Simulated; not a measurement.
Species: Ac70+. Configuration: [Ar] 3d1 (the NIST ground configuration).

Method: Dirac Kohn-Sham, PBE, spin-unpolarised, spherical densities, finite nucleus; open shells fill j = l - 1/2 first; Fermi nuclear charge, rms radius 5.6697 fm; computed with a radial shooting solver on a logarithmic mesh with Libxc functionals.

Energy parts (eV):
| part | energy |
|---|---|
| total | -546609.31 |
| kinetic | 683754.42 |
| electron-nucleus | -1279549.24 |
| Hartree | 55660.23 |
| exchange-correlation | -6474.72 |

Orbitals (lengths in bohr, moments of r in powers of bohr; r(max) is where P^2 peaks):
\begin{tabular}{lrrrrr}
orbital & occ. & eigenvalue (eV) & r(max) & <r> & <1/r> \\ \hline
1s1/2 & 2 & -112541.9 & 0.008616 & 0.01433 & 115.6 \\
2s1/2 & 2 & -25318.82 & 0.05088 & 0.05903 & 29.26 \\
2p1/2 & 2 & -24663.31 & 0.03659 & 0.04797 & 29.17 \\
2p3/2 & 4 & -21367.13 & 0.04504 & 0.05755 & 22.10 \\
3s1/2 & 2 & -9865.966 & 0.1390 & 0.1463 & 11.37 \\
3p1/2 & 2 & -9610.966 & 0.1283 & 0.1367 & 11.28 \\
3p3/2 & 4 & -8747.749 & 0.1435 & 0.1514 & 9.364 \\
3d3/2 & 1 & -8404.526 & 0.1090 & 0.1291 & 9.223 \\
3d5/2 & 0 & -8214.889 & 0.1131 & 0.1336 & 8.823 \\
4s1/2 & 0 & -5153.954 & 0.2807 & 0.2780 & 5.822 \\
4p1/2 & 0 & -5042.816 & 0.2727 & 0.2703 & 5.773 \\
4p3/2 & 0 & -4710.532 & 0.2947 & 0.2904 & 5.037 \\
4d3/2 & 0 & -4564.909 & 0.2717 & 0.2711 & 4.959 \\
4d5/2 & 0 & -4489.567 & 0.2775 & 0.2767 & 4.800 \\
4f5/2 & 0 & -4360.631 & 0.2134 & 0.2415 & 4.696 \\
4f7/2 & 0 & -4331.119 & 0.2159 & 0.2442 & 4.632 \\
\end{tabular}

The highest occupied level is 3d3/2 at -8404.5 eV. For comparison, the ionisation energy in NIST's Atomic Spectra Database is 8480 eV (theoretical). In exact Kohn-Sham theory the highest level is minus the ionisation energy, but local and semilocal functionals leave it too shallow, through self-interaction and a potential that decays too fast; potentials with the right tail come closer. Summed over all electrons, <r^2> = 0.2494 bohr^2, which gives a Langevin (diamagnetic) susceptibility term of -0.198 x 10^-6 cm^3/mol.

Beside tabulated values, note that spin-unpolarised runs miss the spin-polarisation part of the exchange energy of open shells.

Timing: the run behind this took 0.07 s of wall time on one thread (processor not recorded).
